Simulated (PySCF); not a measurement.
# Working out the ionisation energy of Rn⁺

Rn⁺ [Xe] 4f14 5d10 6s2 6p5 (2P) → Rn²⁺ [Xe] 4f14 5d10 6s2 6p4 (3P). Calculation: PySCF 2.14, in aug-cc-pVDZ-PP with ECP60MDF (5s4p3d, 32 functions); scalar relativity through the core potential. Frozen: 5s2 5p6 5d10. Energies in hartree (1 hartree = 27.21139 eV):

| part | Rn⁺ (lower) | Rn²⁺ (upper) |
| --- | --- | --- |
| UHF | -287.138590 | -286.444788 |
| MP2 opposite-spin | -0.049858 | -0.037070 |
| MP2 same-spin | -0.017522 | -0.012701 |

Question: What does Hartree-Fock give?

Answer: (-286.444788) − (-287.138590) = 0.693802 hartree = 18.879 eV.

Question: What do MP2 and SCS-MP2 (6/5 opposite-spin, 1/3 same-spin) give?

Answer: The opposite-spin parts differ by 0.348 eV and the same-spin parts by 0.131 eV. MP2: 18.879 + (0.348) + (0.131) = 19.358 eV. SCS-MP2: 18.879 + 1.2 × (0.348) + (0.131)/3 = 19.340 eV.

Reference: 18.99 ± 0.06 eV (theoretical estimate listed by NIST; NIST Atomic Spectra Database, ionization energies), between the lowest levels; spin-orbit coupling is absent from the calculation.

A double-zeta basis recovers only part of the correlation energy.

What remains against the reference includes basis incompleteness, the frozen core and correlation beyond second order.
